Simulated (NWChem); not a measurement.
```json
[
 {"": "A", "SMILES": "[SiH3][O][Zn][Br]", "formula": "ZnSiH3OBr", "geometry optimised at": "PBE0/def2-SVP"},
 {"": "B", "SMILES": "[Cl][Cd][I]", "formula": "CdICl", "geometry optimised at": "PBE0/def2-SVP"},
 {"": "C", "SMILES": "[OH][Sn]([OH])([OH])[SH]", "formula": "SnH4SO3", "geometry optimised at": "PBE0/def2-SVP"},
 {"": "D", "SMILES": "[OH2]->[CuH]", "formula": "CuH3O", "geometry optimised at": "PBE0/def2-SVP"}
]
```

### Question
Rank by dipole moment, lowest first, as NWChem gives it at M06-2X/def2-SVP; def2 core potentials past Kr. Flexible species stand in one conformer each, which need not be the lowest.

### Answer
A (0.19 D), B (0.48 D), C (0.89 D), D (6.36 D)
